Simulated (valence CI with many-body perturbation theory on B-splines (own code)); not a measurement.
## Forbidden lines of Ac²⁵⁺

Computed by configuration interaction combined with many-body perturbation theory (CI+MBPT): four valence electrons over a frozen Dirac-Fock core [Kr] 4d10 4f14, radial functions for each j: 11 s, 11 p, 9 d, 7 f, 5 g, 2 h, 1 i, with the one-electron correlation potential Σ1, the two-electron term Σ2, the three-electron term Σ3, Breit, model QED; selected CI, second order for the rest (own B-spline code, finite nucleus).

No measured spectrum was set against this ion. As an estimate, levels hold to about 250 cm⁻¹ or 0.2 % of their energy and the worst to 1 %, as in measured heavy ions of charge 2 to 7. The list stops below the first excitations out of the core.

Lines 1 to 8 of 8 in falling wavelength, among levels below 1006400 cm⁻¹, chosen from the decays that carry over 1 % of a level's rate. Wavelengths and rates use the calculated energies, so an error of 2000 cm⁻¹ moves a line at 23.03 nm by 0.46 % and its rate by three times that or more. Electric multipoles are in the length gauge, E1 and E2 with the static RPA response of the core. S is in atomic units (e²a₀⁴ for E2 and M2, e²a₀⁶ for E3), for M1 in squared Bohr magnetons. Weak lines are less certain than strong ones. Lines between different terms over intervals too small for the method are left out, as are lines whose strength nearly cancels.

Levels are named by their leading jj configuration (3d3/2^4 stands for four electrons in 3d with j = 3/2), which in mixed levels can hold well under half, so a name can repeat and another be missing.

| λ vac (nm) | Upper | Lower | Type | A (s⁻¹) | S (a.u.) |
| --- | --- | --- | --- | --- | --- |
| 23.88 | (5s^2 5p1/2 5p3/2) J=1 | (5s^2 5p1/2^2) J=0 | M1 | 8.89e+05 | 1.35e+00 |
| 23.03 | (5s^2 5p3/2^2) J=2 | (5s^2 5p1/2 5p3/2) J=2 | M1 | 7.34e+05 | 1.66e+00 |
| 23.03 | (5s^2 5p3/2^2) J=2 | (5s^2 5p1/2 5p3/2) J=2 | E2 | 1.43e+05 | 4.15e-01 |
| 22.82 | (5s^2 5p1/2 5p3/2) J=2 | (5s^2 5p1/2^2) J=0 | E2 | 7.77e+04 | 2.15e-01 |
| 22.04 | (5s^2 5p3/2^2) J=2 | (5s^2 5p1/2 5p3/2) J=1 | M1 | 7.64e+05 | 1.52e+00 |
| 22.04 | (5s^2 5p3/2^2) J=2 | (5s^2 5p1/2 5p3/2) J=1 | E2 | 7.00e+04 | 1.63e-01 |
| 20.98 | (5s^2 5p3/2^2) J=0 | (5s^2 5p1/2 5p3/2) J=2 | E2 | 3.05e+05 | 1.11e-01 |
| 20.15 | (5s^2 5p3/2^2) J=0 | (5s^2 5p1/2 5p3/2) J=1 | M1 | 1.87e+06 | 5.67e-01 |

Timing: the run behind this took 96 s on one thread of Intel Xeon Platinum 8581C (Emerald Rapids). The host was shared, so the time is rough.
